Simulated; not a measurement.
Reaction (formal exchange of groups at the Si–Te bond): `B[Te][SiH2]N` + `CC(C)N` → `CC(N)[SiH2]N` + `B[Te]C`

Gas-phase electronic energies from the program, PBE0-D4/def2-TZVP geometries. CCSD(T)/CBS is the MP2 limit (def2-TZVPP, def2-QZVPP) plus CCSD(T) − MP2 in def2-TZVPP, frozen cores. def2 core potentials past Kr. For Te outer-core shells are correlated without core-valence functions, which leaves a few kJ/mol of doubt a bond. Each species was taken in one conformer, which may not be the lowest.

```json
{"species": "`B[Te][SiH2]N`", "CCSD/CBS(def2) energy (Eh)": "-639.92817"}
{"species": "`CC(C)N`", "CCSD/CBS(def2) energy (Eh)": "-174.25253"}
{"species": "`CC(N)[SiH2]N`", "CCSD/CBS(def2) energy (Eh)": "-480.59810"}
{"species": "`B[Te]C`", "CCSD/CBS(def2) energy (Eh)": "-333.55481"}
```

Work out ΔE.

ΔE = (-480.59810) + (-333.55481) − (-639.92817) − (-174.25253) = 0.02779 Eh = +17.4 kcal/mol. CCSD(T)/CBS gives +17.2 kcal/mol.

Largest T1 diagnostic among the species: 0.015.

In def2-TZVPP, CCSD(T) changes the Hartree–Fock value by −2.7 kcal/mol (the triples alone add −0.3 kcal/mol) and MP2 changes it by −1.8 kcal/mol. From PBE to PBE0 (25 % exact exchange), in def2-TZVPP and without D4, ΔE moves by +1.0 kcal/mol.

Wall-clock times of runs on species here (8 to 15 atoms): PBE0-D4/def2-TZVPP single point (4 runs), 1.7 to 3.2 s each; CCSD(T)/def2-TZVPP single point (4 runs), 27 s to 12 min each. They ran on 2 to 4 threads of various Arm Neoverse and Intel Xeon processors. The hosts were shared, so the times are rough. The program was a development build.
